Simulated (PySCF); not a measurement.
Al(Cl)(OMe)(SeH) (CH4AlClOSe), SMILES [Al]([SeH])([O]C)[Cl]. Atoms are numbered in the order given.

```xyz
9

Al     0.0383     0.4244     0.0000
Cl     1.9765     1.2237     0.0000
O     -1.3001     1.4411     0.0000
C     -1.5939     2.8103     0.0000
H     -2.1884     3.0727    -0.8920
H     -0.6808     3.4334     0.0000
H     -2.1884     3.0727     0.8920
Se    -0.3007    -1.8297     0.0000
H      1.1451    -2.0791     0.0000
```
Charge 0, spin multiplicity 1.

The structure is a stationary point at ωB97X-D3(BJ)/def2-SVP. One conformer was computed; it need not be the lowest.

Vertical ionisation energy (IE) and electron affinity (EA) in eV. Rows of orbital energies are one-electron estimates. Where ΔSCF, EOM or ADC give a negative EA the extra electron is unbound and the value depends on the basis.

| level | IE | EA |
|---|---|---|
| −ε(HOMO), −ε(LUMO), HF/def2-TZVP (PySCF) | (withheld) | (withheld) |
| −ε(HOMO), −ε(LUMO), PBE/def2-TZVP (PySCF) | 6.36 | 1.55 |

Problem. Complete the blanks. (The exact figures need the calculation; the answer reports its results.)

Solution. 
- −ε(HOMO), −ε(LUMO), HF/def2-TZVP (PySCF), IE: 10.05
- −ε(HOMO), −ε(LUMO), HF/def2-TZVP (PySCF), EA: -2.32
